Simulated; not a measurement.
`[SiH3]B([SiH3])[SiH3]` + `C=S` → `[SiH3]B([SiH3])C=S` + SiH₄  (formal exchange of groups at a B–Si bond)

Isolated molecules relaxed with PBE0-D4/def2-TZVP; ΔE leaves out vibrations. CCSD(T)/CBS is the MP2 limit (def2-TZVPP, def2-QZVPP) plus CCSD(T) − MP2 in def2-TZVPP, frozen cores. This one scheme is used for every species. Functionals use def2-TZVPP. B3LYP here is the variant with VWN-RPA as its local correlation; programs differ in this. Each species was taken in one conformer, which may not be the lowest. Close contacts that the SMILES don't draw, and that count in the energies: S···B 2.16 Å in `[SiH3]B([SiH3])C=S`.

```tsv
level	ΔE (kcal/mol)	difference from CCSD(T)/CBS
PBE-D4	-19.6	-4.8
PBE0-D4	-17.3	-2.5
B3LYP-D4	-16.2	-1.4
ωB97X-V	-13.6	1.2
ωB97M-V	-15.9	-1.1
B2PLYP	-16.4	-1.6
PBE	-18.8	-4.0
B3LYP	-14.9	-0.1
MP2/def2-TZVPP	-19.2	-4.4
SCS-MP2/def2-TZVPP	-15.8	-1.0
CCSD(T)/def2-TZVPP	-14.6	0.2
HF/def2-QZVPP	-6.3	8.5
SCS-MP2/def2-QZVPP	-15.8	-1.0
HF/CBS(def2)	-6.3	8.5
MP2/CBS(def2)	-19.4	-4.6
CCSD/CBS(def2)	-12.1	2.7
CCSD(T)/CBS	-14.8	0
```

Largest T1 diagnostic among the species: 0.021, so the coupled-cluster value is less sure than usual.

From PBE to PBE0 (25 % exact exchange), in def2-TZVPP and without D4, ΔE moves by +2.2 kcal/mol. In def2-TZVPP, CCSD(T) changes the Hartree–Fock value by −8.3 kcal/mol (the triples alone add −2.7 kcal/mol) and MP2 changes it by −12.9 kcal/mol. The D4 term adds −1.4 kcal/mol with B3LYP and −0.7 kcal/mol with PBE0; it sums over pairs of atoms, weighted by their polarisabilities, and B3LYP, whose exchange is more repulsive, gets the larger term.

CCSD(T)/CBS has its own doubt, a few kJ/mol and more with outer-core shells, so smaller differences from it don't rank the levels.

Wall times of runs on species here (4 to 13 atoms): PBE-D4/def2-TZVPP single point (4 runs), 0.6 to 3.8 s each on 2 to 4 threads; B3LYP-D4/def2-TZVPP single point (4 runs), 0.65 to 7.5 s each on 2 to 4 threads; CCSD(T)/def2-QZVPP single point (2 runs), 12 to 19 s each on 2 threads; CCSD(T)/def2-TZVPP single point (4 runs), 1 s to 3.4 min each on 2 to 4 threads. They ran on Arm Neoverse V1 or Arm Neoverse V2 (where recorded). Some hosts were shared, and the program was a development build.
